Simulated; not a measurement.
Reactions of CH$_{10}$B$_{2}$Si$_{2}$, SMILES `B[SiH2]CB[SiH3]`.

Isolated molecules relaxed with PBE0-D4/def2-TZVP; ΔE leaves out vibrations. CBS: MP2 limit from def2 TZ/QZ plus the TZ coupled-cluster correction, frozen cores. This one scheme is used for every species. DFT in def2-TZVPP. For Br outer-core shells are correlated without core-valence functions, which leaves a few kJ/mol of doubt a bond. Scalar relativity is left out up to krypton. One conformer a species, not always the lowest. Close contacts that the SMILES don't draw, and that count in the energies: H···B 1.28 Å in `B[SiH2]CB[SiH3]`; Cl···B 2.10 Å in `B[SiH2][SiH2][SiH2]Cl`; Cl···B 2.28 Å in `B[SiH2][SiH2]Cl`; Br···B 2.29 Å in `[SiH3]BCBr`.

```json
{"reaction": "`B[SiH2]CB[SiH3]` + HBr → `B[SiH2]Br` + `CB[SiH3]`", "PBE0-D4 (kJ/mol)": "-3", "CCSD/CBS(def2) (kJ/mol)": "-51", "CCSD(T)/CBS(def2) (kJ/mol)": "-32"}
{"reaction": "`B[SiH2]CB[SiH3]` + H₂O → `B[SiH2]O` + `CB[SiH3]`", "PBE0-D4 (kJ/mol)": "16", "CCSD/CBS(def2) (kJ/mol)": "-36", "CCSD(T)/CBS(def2) (kJ/mol)": "-16"}
{"reaction": "`B[SiH2]CB[SiH3]` + `N=C=CN` → `N=C=CNB[SiH3]` + `B[SiH2]C`", "PBE0-D4 (kJ/mol)": "-61", "CCSD/CBS(def2) (kJ/mol)": "-104", "CCSD(T)/CBS(def2) (kJ/mol)": "-90"}
{"reaction": "`B[SiH2]CB[SiH3]` + `C[SiH2]BO` → `B[SiH2]B[SiH2]C` + `OCB[SiH3]`", "PBE0-D4 (kJ/mol)": "322", "CCSD/CBS(def2) (kJ/mol)": "288", "CCSD(T)/CBS(def2) (kJ/mol)": "304"}
{"reaction": "`B[SiH2]CB[SiH3]` + `CCO` → `B[SiH2]OCC` + `CB[SiH3]`", "PBE0-D4 (kJ/mol)": "13", "CCSD/CBS(def2) (kJ/mol)": "-42", "CCSD(T)/CBS(def2) (kJ/mol)": "-23"}
{"reaction": "`B[SiH2]CB[SiH3]` + `O[SiH2][SiH2]Cl` → `B[SiH2][SiH2][SiH2]Cl` + `OCB[SiH3]`", "PBE0-D4 (kJ/mol)": "205", "CCSD/CBS(def2) (kJ/mol)": "203", "CCSD(T)/CBS(def2) (kJ/mol)": "208"}
{"reaction": "`B[SiH2]CB[SiH3]` + `CN[SiH3]` → `CN([SiH3])B[SiH3]` + `B[SiH2]C`", "PBE0-D4 (kJ/mol)": "-45", "CCSD/CBS(def2) (kJ/mol)": "-90", "CCSD(T)/CBS(def2) (kJ/mol)": "-77"}
{"reaction": "`B[SiH2]CB[SiH3]` + `[NH2][AlH][SiH3]` → `[SiH3][BH][AlH][SiH3]` + `B[SiH2]CN`", "PBE0-D4 (kJ/mol)": "301", "CCSD/CBS(def2) (kJ/mol)": "266", "CCSD(T)/CBS(def2) (kJ/mol)": "283"}
{"reaction": "`B[SiH2]CB[SiH3]` + `B[SiH](C)S` → `B[SiH](C)B[SiH3]` + `B[SiH2]CS`", "PBE0-D4 (kJ/mol)": "223", "CCSD/CBS(def2) (kJ/mol)": "183", "CCSD(T)/CBS(def2) (kJ/mol)": "198"}
{"reaction": "`B[SiH2]CB[SiH3]` + `Cl[SiH2]Br` → `B[SiH2][SiH2]Cl` + `[SiH3]BCBr`", "PBE0-D4 (kJ/mol)": "199", "CCSD/CBS(def2) (kJ/mol)": "187", "CCSD(T)/CBS(def2) (kJ/mol)": "189"}
```

Largest T1 diagnostic: 0.016, for `N=C=CNB[SiH3]`.

Wall-clock times of runs on species here (2 to 15 atoms): PBE0-D4/def2-TZVPP single point (27 runs), 0.2 to 8.5 s each; PBE0-D4/def2-TZVP relaxation (27 runs), 0.8 s to 1.8 min each; PBE0-D4/def2-TZVP vibrational analysis (21 runs), 0.8 s to 5.8 min each; CCSD(T)/def2-TZVPP single point (27 runs), 0.3 s to 17 min each. They ran on 2 to 4 threads of various AMD EPYC, Arm Neoverse and Intel Xeon processors (where recorded). Some hosts were shared, so the times are rough. The program was a development build.
